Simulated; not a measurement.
All-electron atom: Se+ in [Ar] 3d10 4s1.75 4p3 4d0.25 (fractional occupations, a model configuration).

All-electron calculation, scalar-relativistic Kohn-Sham, BLYP, spin-polarised, spherical densities, finite nucleus; open shells are filled with parallel spins first; Fermi nuclear charge, rms radius 4.14 fm. Program: a radial shooting solver on a logarithmic mesh with Libxc functionals.

Energy parts (hartree):
part                       energy
total                 -2429.84252
kinetic                2479.61195
electron-nucleus      -5843.67948
Hartree                1022.20052
exchange-correlation    -87.97551

Orbitals (lengths in bohr, moments of r in powers of bohr):
orbital	occ.	eigenvalue (hartree)	<1/r>	<r^4>	<r^2>
1s up	1	-460.0967	34.56	0.00001763	0.002616
1s down	1	-460.0892	34.56	0.00001763	0.002616
2s up	1	-59.50358	7.631	0.003547	0.04528
2s down	1	-59.49930	7.631	0.003546	0.04528
2p up	3	-52.40163	7.476	0.002579	0.03585
2p down	3	-52.39476	7.475	0.002579	0.03585
3s up	1	-8.26671	2.488	0.2307	0.3798
3s down	1	-8.25673	2.488	0.2298	0.3794
3p up	3	-6.04682	2.336	0.2856	0.4084
3p down	3	-6.03569	2.337	0.2833	0.4074
3d up	5	-2.38211	2.030	0.5629	0.4995
3d down	5	-2.36719	2.036	0.5387	0.4920
4s up	1	-1.05636	0.7642	18.22	3.402
4s down	0.75	-0.96046	0.7671	19.12	3.443
4p up	3	-0.62709	0.6303	40.75	4.950
4p down	0	-0.53541	0.6160	49.30	5.335
4d up	0.25	-0.15544	0.3210	764.0	19.92
5s up	0	-0.21526	0.2683	1042	26.22
5p up	0	-0.13972	0.2061	2955	44.08

The highest occupied level is 4d up at -4.230 eV. The configuration is held as typed, so some empty levels lie below it. Spin moment in Bohr magnetons: 3.5. The spin density at the nucleus is 7.302 e/bohr^3 (1s -0.269, 2s 0.119, 3s 0.101, 4s 7.351).

Cost: the run behind this took 0.23 s on one thread (processor not recorded).
